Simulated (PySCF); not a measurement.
H4Ge, charge +1, doublet, geometry from GFN2-xTB (a state made from the parent by changing its charge; the spin is typed, not shown lowest).

Input for PySCF:
```python
from pyscf import gto, scf, dft

mol = gto.Mole()
mol.atom = '''
    Ge   -0.00000000   -0.00000000    0.00000000
    H    -0.67646658   -0.62768487   -1.22444324
    H     0.64960409   -0.61379055    1.24584600
    H    -1.22136068    0.65887921    0.65193009
    H     1.24822317    0.58259622   -0.67333286
'''
mol.basis = '6-31g*'
mol.charge = 1
mol.spin = 1
mol.verbose = 4
mol.build()

mf = dft.UKS(mol)
mf.xc = 'b97-1'
mf.kernel()
mf.analyze()
```

Problem. What number of basis functions does B97-1/6-31G* (PySCF) give?

Solution. 40

Problem. Give the HOMO energy at the level B97-1/6-31G*.

Solution. -16.28 eV

Problem. Predict the nuclear repulsion energy from B97-1/6-31G*.

Solution. 45.4595 Eh

Problem. Estimate the total energy that B97-1/6-31G* returns for this input.

Solution. -2078.5615 Eh

Problem. Predict the <S^2> from B97-1/6-31G*.

Solution. 0.755

These values belong to the state on which the SCF converged, which isn't shown to be the lowest.
